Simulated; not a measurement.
Computed with an electronic-structure code on PBE0-D4/def2-TZVP structures; ΔE is electronic, products minus reactants. CCSD(T)/CBS adds triple-zeta CCSD(T) − MP2 to the extrapolated MP2 energy (def2 sets, frozen cores). This one scheme is used for every species. Functionals use def2-TZVPP. B3LYP here is the variant with VWN-RPA as its local correlation; programs differ in this. Each species was taken in one conformer, which may not be the lowest.

Consider the formal exchange of groups at the Si–C bond: `OC[SiH2]O` + `NC(O)(O)F` → `NC(O)(F)[SiH2]O` + `OCO`.

```csv
level,ΔE (eV)
r2SCAN-D4,0.42
r2SCAN,0.43
B3LYP,0.36
HF/def2-QZVPP,0.49
```

Task: What does CCSD(T)/CBS give? (An estimate is asked.)

Result: Computed: +0.39 eV. The listed levels differ from it by 0.03, 0.04, -0.03, 0.10 eV.

Largest T1 diagnostic among the species: 0.012.

From PBE to PBE0 (25 % exact exchange), in def2-TZVPP and without D4, ΔE moves by +0.08 eV. In def2-TZVPP, CCSD(T) changes the Hartree–Fock value by −0.09 eV (the triples alone add −0.02 eV) and MP2 changes it by −0.09 eV.

CCSD(T)/CBS has its own doubt, a few kJ/mol and more with outer-core shells, so smaller differences from it don't rank the levels.

Wall times of runs on species here (7 to 10 atoms): CCSD(T)/def2-QZVPP single point, 3.1 s on one NVIDIA H100 GPU, with 2 threads; PBE0-D4/def2-TZVP vibrational analysis (2 runs), 1.8 to 2.7 min each on 2 threads. They ran on various AMD EPYC and Arm Neoverse processors. The hosts and some GPUs were shared, and the program was a development build.
